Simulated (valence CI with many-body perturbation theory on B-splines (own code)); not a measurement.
**E1 transitions of Mc84+**

Calculated by relativistic CI+MBPT: three valence electrons over a frozen Dirac-Fock core [Ar] 3d10, radial functions for each j: 11 s, 11 p, 10 d, 8 f, 5 g, 2 h, with the one-electron correlation potential Σ1, the two-electron term Σ2, the three-electron term Σ3, Breit, model QED; selected CI, second order for the rest, scaled by the run's own slope (own B-spline code, finite nucleus).

No measured spectrum was set against this ion. As an estimate, large intervals hold to a few tenths of a per cent, small ones and those within an open d or f shell to about a per cent. The list stops below the first excitations out of the core. The start configuration was taken from a lighter ion of the sequence.

Lines 151 to 200 of 600 in falling wavelength, among levels below 27297 × 10³ cm⁻¹, chosen from the strongest by gf and those to the six lowest levels. Wavelengths and rates use the calculated energies. Electric multipoles are in the length gauge, E1 and E2 with the static RPA response of the core. Weak lines are less certain than strong ones. Lines between different terms over intervals too small for the method are left out, as are lines whose strength nearly cancels. Where a level lies close to another of its J and parity, the split of strength between their lines is uncertain. The highest levels of a list are the least certain.

Levels are named by their leading jj configuration (3d3/2^4 stands for four electrons in 3d with j = 3/2), which in mixed levels can hold well under half, so a name can repeat and another be missing. Letters in brackets count levels of one name in rising energy.

| λ vac (nm) | Upper | Lower | A (s⁻¹) | S (a.u.) |
| --- | --- | --- | --- | --- |
| 4.041 | (4p1/2 4p3/2 4d3/2) J=3/2 [b] | (4p1/2 4p3/2^2) J=1/2 | 2.47e+10 | 3.21e-03 |
| 4.028 | (4s 4p3/2 4d3/2) J=3/2 [b] | (4s 4p3/2^2) J=3/2 | 4.74e+10 | 6.12e-03 |
| 4.016 | (4s 4p1/2 4d3/2) J=1/2 | (4s 4p1/2 4p3/2) J=3/2 [b] | 8.39e+09 | 5.37e-04 |
| 3.990 | (4s 4p1/2 4d3/2) J=3/2 [b] | (4s 4p1/2 4p3/2) J=1/2 | 1.73e+10 | 2.17e-03 |
| 3.989 | (4s 4p3/2 4f5/2) J=3/2 [b] | (4s 4p3/2 4d5/2) J=5/2 [b] | 1.21e+10 | 1.52e-03 |
| 3.976 | (4s 4p1/2 4f5/2) J=3/2 | (4s 4p1/2 4d5/2) J=3/2 | 1.91e+10 | 2.37e-03 |
| 3.970 | (4s 4p3/2 4d3/2) J=3/2 [a] | (4s 4p3/2^2) J=5/2 | 6.06e+10 | 7.48e-03 |
| 3.965 | (4s 4p3/2 4d3/2) J=3/2 [b] | (4s 4p3/2^2) J=1/2 | 1.64e+10 | 2.01e-03 |
| 3.962 | (4s 4d3/2^2) J=1/2 | (4s 4p3/2 4d3/2) J=3/2 [b] | 4.49e+10 | 2.76e-03 |
| 3.954 | (4p1/2^2 4f5/2) J=5/2 | (4p1/2^2 4d5/2) J=5/2 | 3.31e+10 | 6.06e-03 |
| 3.952 | (4s 4p1/2 4f5/2) J=5/2 [b] | (4s 4p1/2 4d5/2) J=5/2 [b] | 1.35e+10 | 2.46e-03 |
| 3.951 | (4s 4p3/2 4d3/2) J=5/2 [a] | (4s 4p3/2^2) J=5/2 | 1.72e+10 | 3.14e-03 |
| 3.949 | (4s 4p1/2 4d3/2) J=3/2 [b] | (4s 4p1/2 4p3/2) J=3/2 [b] | 1.34e+10 | 1.63e-03 |
| 3.944 | (4s 4p1/2 4f5/2) J=5/2 [a] | (4s 4p1/2 4d5/2) J=5/2 [a] | 1.38e+10 | 2.51e-03 |
| 3.940 | (4s 4d3/2 4d5/2) J=7/2 [a] | (4s 4p3/2 4d5/2) J=7/2 [a] | 3.02e+10 | 7.29e-03 |
| 3.935 | (4s 4d3/2 4d5/2) J=5/2 [a] | (4s 4p3/2 4d5/2) J=7/2 [a] | 1.38e+10 | 2.48e-03 |
| 3.934 | (4s 4p1/2 4f5/2) J=7/2 | (4s 4p1/2 4d5/2) J=7/2 | 2.86e+10 | 6.89e-03 |
| 3.929 | (4s 4p3/2 4f5/2) J=3/2 [a] | (4s 4p3/2 4d5/2) J=5/2 [a] | 2.32e+10 | 2.78e-03 |
| 3.908 | (4s 4p3/2 4d3/2) J=1/2 [b] | (4s 4p3/2^2) J=3/2 | 4.61e+10 | 2.72e-03 |
| 3.906 | (4s^2 4f5/2) J=5/2 | (4s^2 4d5/2) J=5/2 | 1.96e+10 | 3.46e-03 |
| 3.903 | (4s 4d3/2^2) J=3/2 | (4s 4p3/2 4d3/2) J=1/2 [a] | 1.31e+10 | 1.54e-03 |
| 3.895 | (4s 4d3/2^2) J=3/2 | (4s 4p3/2 4d3/2) J=3/2 [a] | 4.53e+10 | 5.29e-03 |
| 3.872 | (4s 4d3/2 4d5/2) J=5/2 [b] | (4s 4p3/2 4d5/2) J=3/2 [a] | 1.24e+10 | 2.13e-03 |
| 3.863 | (4s^2 4d3/2) J=3/2 | (4s^2 4p3/2) J=3/2 | 4.64e+10 | 5.28e-03 |
| 3.861 | (4s 4p3/2 4d3/2) J=7/2 | (4s 4p3/2^2) J=5/2 | 1.64e+10 | 3.72e-03 |
| 3.857 | (4s 4p1/2 4d3/2) J=5/2 | (4s 4p1/2 4p3/2) J=3/2 [a] | 1.40e+09 | 2.38e-04 |
| 3.850 | (4p1/2 4p3/2 4d3/2) J=3/2 [b] | (4p1/2 4p3/2^2) J=5/2 | 2.81e+10 | 3.16e-03 |
| 3.846 | (4s 4d3/2^2) J=5/2 | (4s 4p3/2 4d3/2) J=7/2 | 2.64e+10 | 4.45e-03 |
| 3.836 | (4s 4d3/2 4d5/2) J=5/2 [b] | (4s 4p3/2 4d5/2) J=7/2 [a] | 9.24e+09 | 1.54e-03 |
| 3.834 | (4s 4d3/2 4d5/2) J=7/2 [a] | (4s 4p3/2 4d5/2) J=5/2 [a] | 7.22e+09 | 1.61e-03 |
| 3.828 | (4s 4p3/2 4f5/2) J=7/2 [a] | (4s 4p3/2 4d5/2) J=9/2 | 2.49e+10 | 5.52e-03 |
| 3.803 | (4p1/2 4p3/2 4d3/2) J=5/2 [b] | (4p1/2 4p3/2^2) J=3/2 | 2.59e+10 | 4.22e-03 |
| 3.782 | (4p1/2 4p3/2 4d3/2) J=1/2 [b] | (4p1/2 4p3/2^2) J=3/2 | 1.01e+11 | 5.41e-03 |
| 3.762 | (4s 4p3/2 4f5/2) J=9/2 | (4s 4p3/2 4d5/2) J=9/2 | 5.84e+10 | 1.53e-02 |
| 3.760 | (4s 4d3/2^2) J=5/2 | (4s 4p3/2 4d3/2) J=5/2 [a] | 4.21e+10 | 6.63e-03 |
| 3.746 | (4p1/2 4d3/2^2) J=1/2 | (4p1/2 4p3/2 4d3/2) J=3/2 [a] | 9.61e+10 | 4.98e-03 |
| 3.744 | (4s 4d3/2^2) J=5/2 | (4s 4p3/2 4d3/2) J=3/2 [a] | 1.06e+10 | 1.65e-03 |
| 3.735 | (4s 4d3/2 4d5/2) J=5/2 [b] | (4s 4p3/2 4d5/2) J=5/2 [a] | 9.16e+09 | 1.41e-03 |
| 3.713 | (4s 4p1/2 4d3/2) J=3/2 [b] | (4s 4p1/2 4p3/2) J=5/2 | 1.16e+09 | 1.17e-04 |
| 3.709 | (4s 4d3/2 4d5/2) J=1/2 | (4s 4p3/2 4d5/2) J=3/2 [a] | 4.96e+10 | 2.50e-03 |
| 3.688 | (4p1/2 4d3/2^2) J=3/2 | (4p1/2 4p3/2 4d3/2) J=1/2 [a] | 2.39e+10 | 2.37e-03 |
| 3.666 | (4s 4p1/2 4f5/2) J=5/2 [b] | (4s 4p1/2 4d5/2) J=5/2 [a] | 1.19e+10 | 1.73e-03 |
| 3.659 | (4s 4p3/2 4f7/2) J=7/2 | (4s 4p3/2 4d5/2) J=5/2 [b] | 1.66e+10 | 3.22e-03 |
| 3.647 | (4s 4d3/2 4d5/2) J=3/2 [b] | (4s 4p3/2 4d5/2) J=5/2 [a] | 3.07e+10 | 2.94e-03 |
| 3.613 | (4s 4p3/2 4d3/2) J=3/2 [b] | (4s 4p3/2^2) J=5/2 | 1.45e+10 | 1.35e-03 |
| 3.606 | (4s 4d3/2^2) J=1/2 | (4s 4p3/2 4d3/2) J=3/2 [a] | 5.51e+10 | 2.55e-03 |
| 3.588 | (4s 4p1/2 4d3/2) J=1/2 | (4s 4p1/2 4p3/2) J=3/2 [a] | 2.03e+10 | 9.27e-04 |
| 3.572 | (4s 4p3/2 4f7/2) J=5/2 | (4s 4p3/2 4d5/2) J=5/2 [b] | 4.29e+10 | 5.79e-03 |
| 3.552 | (4s 4p3/2 4d3/2) J=5/2 [b] | (4s 4p3/2^2) J=5/2 | 1.34e+10 | 1.78e-03 |
| 3.535 | (4s 4p1/2 4d3/2) J=3/2 [b] | (4s 4p1/2 4p3/2) J=3/2 [a] | 4.12e+10 | 3.59e-03 |

The run behind this took 81 s on one thread of Arm Neoverse V1. The host was shared, so the time is rough.
